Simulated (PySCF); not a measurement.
All of these have the formula C4H7FO2Si. Method used: PySCF, TDDFT CAM-B3LYP/def2-SVPD, vertical, gas phase, core orbitals frozen in the response. Geometries: GFN2-xTB; one conformer of each isolated species. Triplets are in the Tamm–Dancoff approximation.

A. `O=CO[Si@H](F)C1CC1`
B. `O=C(O)[SiH2]/C=C/CF`
C. `O=C(O)[C@@H]1C[SiH2][C@@H]1F`
D. `O=C(O)[C@]1(CF)C[SiH2]1`

Lowest singlet levels (six at most, fewer where fewer were computed) with oscillator strengths:

1. 212 nm (f 0.001); 157 nm (f 0.011); 154 nm (f 0.039); 152 nm (f 0.021); 150 nm (f 0.007); 146 nm (f 0.033); T1 5.29 eV
2. 213 nm (f 0.099); 208 nm (f 0.149); 181 nm (f 0.090); 179 nm (f 0.009); 173 nm (f 0.014); 168 nm (f 0.013); T1 4.65 eV
3. 214 nm (f 0.000); 183 nm (f 0.024); 171 nm (f 0.043); 165 nm (f 0.050); 162 nm (f 0.014); 160 nm (f 0.026); T1 5.29 eV
4. 247 nm (f 0.012); 181 nm (f 0.395); 178 nm (f 0.003); 175 nm (f 0.142); 172 nm (f 0.054); 163 nm (f 0.056); T1 4.25 eV

Task: Which spectrum belongs to which structure?

Result: 1 = A, 2 = D, 3 = C, 4 = B.
- A: S1 at 5.84 eV, HOMO-1→LUMO (49%), HOMO→LUMO (37%); Löwdin shares by element: HOMO carbon 45% or more, oxygen 26% or more (atoms not listed hold the other 29%); LUMO oxygen 43%, carbon 39% or more, hydrogen 8% or more; HOMO -10.06 and LUMO 0.77 eV.
- B: S1 at 5.03 eV, HOMO→LUMO (52%), HOMO-1→LUMO (16%), HOMO→LUMO+1 (12%); Löwdin shares by element: HOMO carbon 40% or more, oxygen 33% or more (atoms not listed hold the other 27%); LUMO carbon 51% or more, oxygen 15% or more (atoms not listed hold the other 34%); HOMO -9.03 and LUMO 0.18 eV.
- C: S1 at 5.80 eV, HOMO→LUMO+2 (31%), HOMO→LUMO (21%), HOMO-1→LUMO+2 (19%); Löwdin shares by element: HOMO carbon 29% or more, oxygen 29% or more, silicon 12% (atoms not listed hold the other 30%); LUMO silicon 27%, carbon 20% or more, hydrogen 9% or more (atoms not listed hold the other 45%); HOMO -9.45 and LUMO 0.56 eV.
- D: S1 at 5.82 eV, HOMO→LUMO (41%), HOMO-1→LUMO (32%), HOMO-1→LUMO+2 (9%); Löwdin shares by element: HOMO carbon 44% or more, silicon 24%, oxygen 8% or more (atoms not listed hold the other 23%); LUMO silicon 37%, hydrogen 18% or more, carbon 12% or more (atoms not listed hold the other 33%); HOMO -8.64 and LUMO 0.20 eV.
A and C have S1 within 0.05 eV of each other; their strongest listed levels stand at 8.07 eV (f 0.039) and 7.52 eV (f 0.050).
A and D have S1 within 0.03 eV of each other; their strongest listed levels stand at 8.07 eV (f 0.039) and 5.96 eV (f 0.149).
C and D have S1 within 0.03 eV of each other; their strongest listed levels stand at 7.52 eV (f 0.050) and 5.96 eV (f 0.149).

Timing: 4 timed runs behind this (TDDFT CAM-B3LYP/def2-SVPD; inputs of 15 atoms) needed 51 to 75 s of wall time each, on one thread of various AMD EPYC, Arm Neoverse and Intel Xeon processors. The hosts were shared, so the times are rough.
